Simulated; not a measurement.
Values are calculated unless marked as measured or tabulated.
Pa XLVI, 46 electrons, occupied as [Kr] 4d10. Level of theory: scalar-relativistic Kohn-Sham, LB94 model potential, spin-polarised, spherical densities, finite nucleus; Fermi nuclear charge, rms radius 5.6995 fm (a radial shooting solver on a logarithmic mesh with Libxc functionals).

Normalised radial functions P(r) = r R(r), r in bohr:

```
   r/bohr * 3d (the largest magnitude, 2.78, reaches the edge; | marks zero)
 0.001179 *
 0.001523 *
 0.001967 *
 0.002541 *
 0.003256 *
 0.004207 *
 0.005434 *
 0.007019 *
 0.009067 |*
  0.01162 |*
  0.01501 | *
  0.01939 |   *
  0.02504 |      *
  0.03209 |           *
  0.04146 |                   *
  0.05355 |                             *
  0.06917 |                                        *
  0.08936 |                                                  *
   0.1145 |                                                      *
   0.1479 |                                                 *
   0.1911 |                                    *
   0.2468 |                    *
   0.3163 |        *
   0.4086 | *
   0.5278 *
   0.6817 *
   0.8806 *
    1.128 *
    1.458 *
```

3d: eigenvalue -5528.5 eV, 0 radial nodes, <r> = 0.139 bohr, 90 % of the charge inside 0.214 bohr.

Run time: the run behind this took 0.2 s on one thread (processor not recorded).
